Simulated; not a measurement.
Question: Species: Bh3+. Configuration: [Rn] 5f14 6d4 (the NIST ground configuration). Method: Dirac Kohn-Sham, BP86, spin-unpolarised, spherical densities, point nucleus; open shells fill j = l - 1/2 first; computed with a radial shooting solver on a logarithmic mesh with Libxc functionals. Some entries of the table are withheld. Estimate them.

orbital  occ.  eigenvalue (hartree)  <1/r> (bohr^-1)  r(max) (bohr)
1s1/2       2             -6255.095            169.8       0.005883
2s1/2       2             -1243.939            44.62        0.03760
2p1/2       2             -1203.532            44.30        0.02535
2p3/2       4             -893.9912            27.22        0.03652
3s1/2       2             -329.2908            15.75         0.1077
3p1/2       2             -311.2724            15.57        0.09868
3p3/2       4             -237.1811            11.02         0.1204
3d3/2       4             -211.1202            10.92        0.09142
3d5/2       6             -197.8100            10.19        0.09686
4s1/2       2             -92.08128            6.704         0.2386
4p1/2       2             -83.69184              (1)            (2)
4p3/2       4             -62.98024              (3)            (4)
4d3/2       4             -50.48877            4.845            (5)
4d5/2       6             -47.00392            4.584            (6)
4f5/2       6             -30.56857            4.362            (7)
4f7/2       8             -29.56414            4.264            (8)
5s1/2       2             -23.34251            3.070         0.4791
5p1/2       2             -19.76195            2.946         0.4865
5p3/2       4             -14.06810            2.346         0.5641
5d3/2       4              -9.01585            2.134         0.5883
5d5/2       6              -8.19517            2.026         0.6112
6s1/2       2                   (9)            1.314         0.9752
6p1/2       2              -3.43402            1.190          1.039
5f5/2       6              -2.41111            1.596         0.6806
6p3/2       4              -2.40715           0.9345          1.245
5f7/2       8              -2.26097            1.552         0.6947
6d3/2       4              -1.16256           0.6851          1.562
7s1/2       0              -1.13798           0.5173          2.257
6d5/2       0              -1.08540           0.6451          1.650
7p1/2       0                  (10)           0.4469          2.574
7p3/2       0                  (11)           0.3768          3.062

Answer: 
(1) 4p1/2 <1/r> (bohr^-1): 6.564
(2) 4p1/2 r(max) (bohr): 0.2337
(3) 4p3/2 <1/r> (bohr^-1): 5.014
(4) 4p3/2 r(max) (bohr): 0.2740
(5) 4d3/2 r(max) (bohr): 0.2601
(6) 4d5/2 r(max) (bohr): 0.2707
(7) 4f5/2 r(max) (bohr): 0.2230
(8) 4f7/2 r(max) (bohr): 0.2275
(9) 6s1/2 eigenvalue (hartree): -4.60428
(10) 7p1/2 eigenvalue (hartree): -0.86964
(11) 7p3/2 eigenvalue (hartree): -0.71541

Run time: the calculation behind this took 0.23 s (wall time) on one thread of Arm Neoverse V2. The host was shared with other jobs, which can slow a run.
